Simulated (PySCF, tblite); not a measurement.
Isomers of [C9H8]+ (charge +1 and doublet state), one GFN2-xTB conformer each. Single-point energies are computed at B3LYP/pcH-1 (PySCF, gas phase, no added dispersion term), electronic only. GFN2-xTB treats the open shell by occupation alone, and not every SCF solution was tested for stability.

Question: Rank them by B3LYP/pcH-1 energy, lowest first (kcal/mol).
A. `[CH:1]#[C:2][C@H:3]([C:4]#[C:5][C:6]=[CH+:7])[CH2:8][CH3:9]` (charge +1 and doublet state) with C2–C3–C8–C9 -175°
B. `[CH:1]#[C:2]/[C:3](=[CH:4]\[C:5]=[CH+:6])[C:7](=[CH2:8])[CH3:9]` (charge +1 and doublet state) with C2–C3–C7–C8 0°

Answer: B (0.0), A (40.0).

GFN2-xTB itself gives, in the same order: 0.0, 20.9. Both levels put the same isomer lowest.

Question: What happens when harmonic zero-point energies from GFN2-xTB frequencies are added?

Answer: 
| SMILES | ZPE (kcal/mol) | electronic (kcal/mol) | with ZPE (kcal/mol) |
| --- | --- | --- | --- |
| C#C/C(=C\[C]=[CH+])C(=C)C | 79.5 | 0.0 | 0.0 |
| C#C[C@H](C#C[C]=[CH+])CC | 79.3 | 40.0 | 39.8 |

The zero-point energies span 0.2 kcal/mol. The order is unchanged.

Wall times with 17 atoms in the input: PySCF (2 runs), 93 s to 3.8 min each. They ran on one thread of Arm Neoverse V2 or Intel Xeon at 2.5 GHz. The times give a sense of scale. The hosts were shared with other jobs.
